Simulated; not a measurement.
The gradient vanishes at this geometry of C2H8GaN (drawn as CN[CH2][GaH2]).

```xyz
12

C     -1.3484     0.6534     0.6133
N     -1.0160    -0.5979    -0.0464
C      0.3850    -0.9669     0.1495
Ga     1.7688     0.2149    -0.7277
H     -2.3693     0.9626     0.3502
H     -0.6535     1.4902     0.3587
H     -1.3055     0.5169     1.7054
H     -1.2150    -0.5156    -1.0454
H      0.5837    -1.0486     1.2303
H      0.5580    -1.9821    -0.2532
H      1.2844     1.2132    -1.8689
H      3.3278     0.0601    -0.4658
```
Charge 0, spin multiplicity 1.

### Question
Is this stationary point a minimum or a saddle point for PBE/def2-TZVP, restricted as run? Give the evidence from the Hessian.

### Answer
Minimum. Modes (cm⁻¹): 94, 151, 166, 273, 344, 415, 436, 568, 686, 720, 776, 940, 1050, 1094, 1132, 1169, 1253, 1382, 1401, 1422, 1437, 1454, 1848, 1866, 2799, 2937, 2981, 2994, 3044, 3416. Another start of this set ends 4.56 kcal/mol lower at this level (bonds 1 C–Ga, 5 C–H, 2 C–N, 2 Ga–H, 1 Ga–N, 1 H–N; C1).
